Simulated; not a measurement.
# Match the barriers

Saddle point of CH6O2SSi, singlet (CH₆O₂SSi ([CH3][Si]([OH])([OH])[SH]) → SiH₂SO₂ ([OH][Si]([OH])[S]) + CH₄; bonds formed: C2–H4; bonds broken: Si1–C2, S3–H4), PBE0-D4/def2-TZVP structure:

Si1  (-0.654, 0.242, 0.351)
C2  (1.021, -0.078, -0.841)
S3  (-1.926, 0.807, -1.096)
H4  (-0.228, 0.281, -1.289)
O5  (-0.028, 1.275, 1.439)
O6  (-0.866, -1.175, 1.143)
H7  (1.655, 0.790, -0.674)
H8  (1.119, -0.393, -1.886)
H9  (1.349, -0.937, -0.249)
H10  (0.123, 0.915, 2.316)
H11  (-1.564, -1.728, 0.786)
(Å)

Basis: def2-TZVPP, with def2-QZVPP for the basis limit; cores frozen in the correlated methods. Extrapolation: Hartree–Fock as exp(−7.88 √X), correlation as X^−2.97. Four methods, as single points on the PBE0-D4 structures, gave these electronic barriers from the start structure: 40.42, 47.21, 57.72, 67.54 kcal/mol.

(1) The methods were, in alphabetical order, BHLYP-D4, HF, r2SCAN-D4, SPW92. Which gave which? (A judgement: the text doesn't fix the answer.)

T1 diagnostic: at most 0.013.

Results:

(1) The calculation gives: SPW92 40.42; r2SCAN-D4 47.21; BHLYP-D4 57.72; HF 67.54 kcal/mol. For comparison, CCSD(T) at an estimated basis limit (MP2 extrapolated from triple and quadruple zeta, plus CCSD(T) − MP2 in triple zeta) gives 52.76 kcal/mol.

Labels in which every atom is bracketed show which atoms are joined, not bond orders.

For scale, one of the runs: CCSD(T)/def2-TZVPP, 261 basis functions, launched by `dft run in.yaml --threads 8 --pin off --events-out ev --progress --plain --max-ram 19148MiB`. The run took 78 s on 8 CPU threads of an Intel Xeon Platinum 8488C (shared host), with 6.2 GiB of host memory at its peak.
